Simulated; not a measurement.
Species: C₅H₁₂O, net charge 0, singlet state. SMILES: CCC[C@H](C)O
Structure (B3LYP-D3(BJ)/def2-TZVP minimum search):
```
C
H 1 1.0948
H 1 1.0953 2 106.79
C 1 1.5209 2 108.32 3 116.25
H 4 1.0998 1 108.50 2 67.18
O 4 1.4329 5 109.04 1 -116.09
H 6 0.9628 4 108.58 5 -63.34
C 4 1.5223 5 109.00 6 -121.19
H 8 1.0917 4 110.28 5 -179.47
H 8 1.0920 9 108.63 4 -121.76
H 8 1.0932 9 108.24 10 -116.63
C 1 1.5262 2 109.63 3 -118.86
H 12 1.0914 1 108.95 2 -178.65
H 12 1.0953 13 106.40 1 -117.47
C 12 1.5258 13 110.01 14 -118.61
H 15 1.0916 12 111.44 13 58.50
H 15 1.0928 16 107.68 12 121.97
H 15 1.0932 16 107.72 17 115.70
```
Charge 0, spin multiplicity 1.

Computed values are from the program. Correlated levels leave the core frozen unless marked. UHF or UKS for open shells. No spin-orbit coupling. No relativistic terms. Basis-set limits of correlation are two-point, X^-3; Hartree-Fock from the larger set.

```
Property                                                                                                                     Value
-------------------------------------  -------------------------------------------------------------------------------------------
atomisation energy De                                                                7093.7 kJ/mol at CCSD(T)/CBS(cc-pVTZ,cc-pVQZ)
total energy                                                                          -272.6525 Eh at CCSD(T)/CBS(cc-pVTZ,cc-pVQZ)
dipole moment                                                                                        1.53 D at CCSD(T)/aug-cc-pVDZ
T1 diagnostic                                                                                                0.009 at CCSD/cc-pVQZ
measured enthalpy of formation, 298 K  -311.0 kJ/mol (CRC Handbook, as tabulated in the package chemicals; older table, unchecked)
```
